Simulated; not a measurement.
Reaction (ligand exchange at the Si–N bond): `[SiH3]/N=C/Cl` + `N=C(O)F` → `N=C(F)O[SiH3]` + `N=CCl`

Calculated with an electronic-structure code (gas phase, PBE0-D4/def2-TZVP geometries, no zero-point term in ΔE). CCSD(T)/CBS is the MP2 limit (def2-TZVPP, def2-QZVPP) plus CCSD(T) − MP2 in def2-TZVPP, frozen cores. This one scheme is used for every species. One conformer a species, not always the lowest.

```
        species  CCSD/CBS(def2) energy (Eh)
`[SiH3]/N=C/Cl`                  -843.97182
      `N=C(O)F`                  -268.87847
`N=C(F)O[SiH3]`                  -559.17827
        `N=CCl`                  -553.68009
```

Question: Work out ΔE.

Answer: ΔE = (-559.17827) + (-553.68009) − (-843.97182) − (-268.87847) = -0.00807 Eh = -5.1 kcal/mol. CCSD(T)/CBS gives -4.8 kcal/mol.

Question: What do rigid-rotor, harmonic-oscillator terms from PBE0-D4/def2-TZVP frequencies (298.15 K, 1 bar) make of the CCSD(T)/CBS value? (Best estimate.)

Answer: the program gave: ΔZPE = -0.1 kcal/mol, ΔH = -4.8 kcal/mol, ΔS = 5 J/(mol·K), ΔG = -5.2 kcal/mol.

Largest T1 diagnostic among the species: 0.013.

At CCSD(T), def2-SVP lies +1.8 kcal/mol from the extrapolated value and def2-TZVPP +0.1 kcal/mol. From BLYP to BHLYP (50 % exact exchange), in def2-TZVPP and without D4, ΔE moves by −1.4 kcal/mol. Leaving LDA and LC-ωPBE aside and taking each functional with its dispersion term where it has one, the values, not all of them listed here, spread over 2.3 kcal/mol, from BHLYP-D4 to revPBE-D4.

Wall-clock times of runs on species here (5 to 9 atoms): PBE-D4/def2-TZVPP single point (4 runs), 1.1 to 6 s each; CCSD(T)/def2-SVP single point (4 runs), 0.6 to 12 s each; MP2/def2-QZVPP single point (3 runs), 6.5 to 57 s each; PBE0-D4/def2-TZVP vibrational analysis (4 runs), 28 s to 3.4 min each. They ran on 2 threads of various Arm Neoverse and Intel Xeon processors. The hosts were shared, so the times are rough. The program was a development build.
